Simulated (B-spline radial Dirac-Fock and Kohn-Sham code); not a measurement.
## How the binding energies of Co²⁺ add up

System: the Co²⁺ ion, [Ar] 3d7, inside a Watson sphere of charge -2 and radius 2.2 Å (a model of the Madelung potential; inside it an electron's potential energy is raised by 13.1 eV); nuclear rms radius 3.7875 fm (A = 59).

These are calculated numbers from a B-spline atomic structure program; the model is multi-electron Dirac-Fock with separately optimised hole states, Breit and Lamb-shift corrections added in first order. Electron correlation is not included. Energies are counted from the vacuum level.

All terms are in eV, carry their sign (relaxation lowers the binding energy) and add up to the binding energy; ⟨r⟩ is the mean radius of the orbital in the initial state.

```
subshell  −ε (Koopmans)  relaxation  Breit    QED  binding energy  ⟨r⟩ (bohr)
      1s         7786.6      -43.00  -8.75  -4.09               ?       0.056
      2s          971.4      -19.98  -0.59  -0.41           950.5       0.254
   2p1/2          839.1      -21.66  -1.02   0.05           816.5       0.222
   2p3/2          824.1      -21.42  -0.65   0.02           802.0       0.225
      3s          131.7       -4.69  -0.06  -0.06           126.9       0.775
   3p1/2          89.78       -4.34  -0.10   0.01           85.35       0.812
   3p3/2          87.80       -4.22  -0.05   0.00           83.53       0.821
      3d          23.21       -3.18   0.01   0.00           20.04       1.004
```

Q: Which binding energy belongs in the row of 1s?

A: 7730.7 eV, the sum of the terms in that row (to rounding).

For the deepest level, K (1s), the Breit terms make up -0.113 % of the binding energy, QED -0.053 % and orbital relaxation -0.556 %.
